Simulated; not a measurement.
Reactions of `CCB(O)O`.

Program: an electronic-structure code. Geometries: PBE0-D4/def2-TZVP. ΔE: electronic, gas phase. CCSD(T)/CBS is the MP2 limit (def2-TZVPP, def2-QZVPP) plus CCSD(T) − MP2 in def2-TZVPP, frozen cores. This one scheme is used for every species. Functionals use def2-TZVPP. Elements past krypton have def2 core potentials. For Br, Ge, I, In, Sb, Sn, Te outer-core shells are correlated without core-valence functions, which leaves a few kJ/mol of doubt a bond. Scalar relativity is left out up to krypton. One conformer a species, not always the lowest.

```
                                                                                                               reaction  CCSD(T)/CBS(def2) (eV)
                                                           `CCB(O)O` + `[NH2][GeH2][Cl]` → `C[NH][GeH2][Cl]` + `CB(O)O`                    0.42
                                                                                       `CCB(O)O` + HI → `OB(O)CI` + CH₄                   -0.07
                                                                 `CCB(O)O` + `[OH][InH][Cl]` → `CC[O][InH][Cl]` + `OBO`                    0.85
                                                                     `CCB(O)O` + `CC(C)[TeH]` → `CC(C)[Te]B(O)O` + `CC`                       ?
                                                                                      `CCB(O)O` + NH₃ → `NB(O)O` + `CC`                   -0.89
                                                                       `CCB(O)O` + `[OH][SnH3]` → `CC[O][SnH3]` + `OBO`                       ?
                                                                 `CCB(O)O` + `[SH][Ge][SH]` → `C[S][Ge][SH]` + `CB(O)O`                       ?
`CCB(O)O` + `[F][Zn-]1[O]C(C(F)(F)F)=CC(C(F)(F)F)=[O+]1` → `O[B-]1(O)OC(C(F)(F)F)=CC(C(F)(F)F)=[O+]1` + `C[CH2][Zn][F]`                    0.66
                                                                   `CCB(O)O` + `[SiH3][TeH]` → `OB(O)[Te][SiH3]` + `CC`                   -0.43
                                                             `CCB(O)O` + `[OH][SbH][Br]` → `CCB(O)Br` + `[OH][SbH][OH]`                    1.26
```

(1) Fill in the missing values. (Best estimate.)

Largest T1 diagnostic: 0.016, for `[F][Zn-]1[O]C(C(F)(F)F)=CC(C(F)(F)F)=[O+]1`.

## Answers

(1) The program gave: `CCB(O)O` + `CC(C)[TeH]` → `CC(C)[Te]B(O)O` + `CC`: -0.44 eV; `CCB(O)O` + `[OH][SnH3]` → `CC[O][SnH3]` + `OBO`: +0.83 eV; `CCB(O)O` + `[SH][Ge][SH]` → `C[S][Ge][SH]` + `CB(O)O`: +0.13 eV.

Wall-clock times of runs on species here (2 to 19 atoms): PBE0-D4/def2-TZVPP single point (27 runs), 0.25 to 5 s each on 2 to 11 threads, plus one NVIDIA H100 GPU for 3 of the runs; MP2/def2-QZVPP single point (15 runs), 4.5 to 42 s each on 2 to 11 threads, plus one NVIDIA H100 GPU for 2 of the runs; PBE0-D4/def2-TZVP relaxation (27 runs), 0.85 to 83 s each on 2 to 11 threads, plus one NVIDIA H100 GPU for 4 of the runs; PBE0-D4/def2-TZVP vibrational analysis (23 runs), 1.7 s to 4.5 min each on 2 to 11 threads, plus one NVIDIA H100 GPU for 2 of the runs. They ran on various AMD EPYC, Arm Neoverse and Intel Xeon processors (where recorded). Some hosts and some GPUs were shared, so the times are rough. The program was a development build.
